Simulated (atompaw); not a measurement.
Ge: PAW (atompaw) pseudisation with PBEsol, scalar-relativistic reference atom.

atompaw 4.2.0.5 was run on this input:

```
Ge 32
GGA-PBESOL scalarrelativistic loggrid 1500 logderivrange -5 5 251
4 4 3 0 0 0
4 1 1
0 0 0
c
c
c
v
c
c
v
v
2
1.90 1.80 1.40 1.15
y
-0.9
n
y
-0.5
n
y
0.05
n
custom polynom vanderbiltortho besselshape
3 0.5 troulliermartins
1.90
1.90
1.55
1.55
1.50
1.50
PWSCFOUT
UPFDX 0.0125d0 UPFXMIN -7.d0 UPFZMESH 32.d0
END
```

Command:

```bash
atompaw < Ge.input > Ge.log
```

Resulting log (summary file):

```
Completed calculations for Ge (AE)

 Exchange-correlation type: GGA, Perdew-Burke-Ernzerhof modified (PBEsol)

 Radial integration grid is logarithmic
 r0 =   2.6318935E-04 h =   8.4220592E-03   n =      1500 rmax =   8.0000000E+01

 Scalar relativistic calculation

 AEatom converged in  31 iterations
   nz     =  32.00
   delta  =       2.768473125841E-16

 All Electron Orbital energies:
  n  l      occupancy      energy
  1  0      2.0000000E+00 -8.0562967E+02
  2  0      2.0000000E+00 -1.0140547E+02
  3  0      2.0000000E+00 -1.3021103E+01
  4  0      2.0000000E+00 -1.4621326E+00
  2  1      6.0000000E+00 -8.8723393E+01
  3  1      6.0000000E+00 -9.1484673E+00
  4  1      1.0000000E+00 -8.2736592E-01
  3  2      1.0000000E+01 -2.8177830E+00

 Total energy
   Total                    :    -4194.04033551740031

 ---
 Completed calculations for Ge (SC)

 Exchange-correlation type: GGA, Perdew-Burke-Ernzerhof modified (PBEsol)

 Radial integration grid is logarithmic
 r0 =   2.6318935E-04 h =   8.4220592E-03   n =      1500 rmax =   8.0000000E+01

 Scalar relativistic calculation

 SCatom converged in   3 iterations
   nz     =  32.00
   delta  =       5.959584052458E-17

 Valence Electron Orbital energies:
  n  l      occupancy      energy
   4  0      2.0000000E+00 -1.4621326E+00
   4  1      1.0000000E+00 -8.2736592E-01
   3  2      1.0000000E+01 -2.8177830E+00

 Total energy
   Total                    :    -4194.04033549889755
   Valence                  :     -311.60340623899424

 PAW parameters:
       lmax =            2
         rc =    1.9012227197117848
        irc =         1056
   rc_shape =    1.8075235167146584
    rc_vloc =    1.4038999662987448
    rc_core =    1.1566253930665653
   Vloc: Norm-conserving Troullier-Martins with l= 3;e=   5.0000E-01
   Projector type: polynomial pseudization + Vanderbilt ortho.
   Bessel compensation charge shape zeroed at   1.8075E+00

 Number of basis functions     6
 No.   n  nodes  l      Energy         Cp coeff         Occ
  1    4    3    0   -0.1462133E+01  0.8364827E+03  0.2000000E+01
  2  999    4    0   -0.9000000E+00  0.2863274E+03  0.0000000E+00
  3    4    2    1   -0.8273659E+00  0.9575662E+04  0.1000000E+01
  4  999    3    1   -0.5000000E+00  0.3391166E+04  0.0000000E+00
  5    3    0    2   -0.2817783E+01  0.9083204E+00  0.1000000E+02
  6  999    1    2    0.5000000E-01 -0.1593830E+02  0.0000000E+00

 Eigenvalues of overlap operator (in the basis of projectors):
    1        8.54016774E-02
    2        5.09789073E+00
    3        6.20656451E+00
    4        2.93771001E+03
    5        5.93767460E+03
    6        4.87800512E+05

 Orbital leakage outside PAW augmentation regions
   orb  is_core?  %out_of_sphere
   1 0    T           0.00
   2 0    T           0.00
   3 0    T           0.02
   4 0    F          51.85
   2 1    T           0.00
   3 1    T           0.08
   4 1    F          72.44
   3 2    F           1.45

 Summary of PAW energies
   Total valence energy     :   -311.60341901565954
   Smooth energy            :     22.81283540529446
   One center               :   -334.41625442095398
   Smooth kinetic           :     28.58945247215209
   Vloc energy              :     -7.47964630451534
   Smooth exch-corr         :    -10.70968299472596
   One-center xc            :   -144.71243003379439
```

Note: ghost states, extra bound levels that the all-electron valence spectrum of the same l lacks: s at -701.4 eV, p at -112.2 eV. A true bound ghost makes a file unfit for plane-wave use.

The run took about 2.5 s on one core of a shared server CPU.
